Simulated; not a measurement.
Reactions of CH₈GeSSi, SMILES `C[S][GeH2][SiH3]`.

Computed with an electronic-structure code on PBE0-D4/def2-TZVP structures; ΔE is electronic, products minus reactants. CBS: MP2 limit from def2 TZ/QZ plus the TZ coupled-cluster correction, frozen cores. This one scheme is used for every species. DFT in def2-TZVPP. For Br, Ge outer-core shells are correlated without core-valence functions, which leaves a few kJ/mol of doubt a bond. Scalar relativity is left out up to krypton. One conformer a species, not always the lowest.

```tsv
reaction	ωB97M-V (kJ/mol)	MP2/CBS(def2) (kJ/mol)	PBE0-D4 (kJ/mol)	ωB97X-V (kJ/mol)	CCSD(T)/CBS(def2) (kJ/mol)
`C[S][GeH2][SiH3]` + `O[SiH](O)Br` → `O[SiH](Br)O[SiH3]` + `C[S][GeH3]`	-85	-88	-69	-85	-84
`C[S][GeH2][SiH3]` + `ClBCl` → `[SiH3][GeH2][B](Cl)Cl` + CH₃SH	47	48	45	47	44
`C[S][GeH2][SiH3]` + `NC[SiH](Cl)Cl` → `N[CH2][GeH2][SiH3]` + `CS[SiH](Cl)Cl`	2	-3	4	2	0
`C[S][GeH2][SiH3]` + `OBF` → `O[B](F)[GeH2][SiH3]` + CH₃SH	55	63	54	54	55
```

Largest T1 diagnostic: 0.013, for `O[B](F)[GeH2][SiH3]`.

Wall-clock times of runs on species here: PBE0-D4/def2-TZVP vibrational analysis (7 runs), 7.5 s to 8.4 min each. They ran on 2 to 4 threads of various AMD EPYC and Intel Xeon processors (where recorded). Some shared hosts; development build.
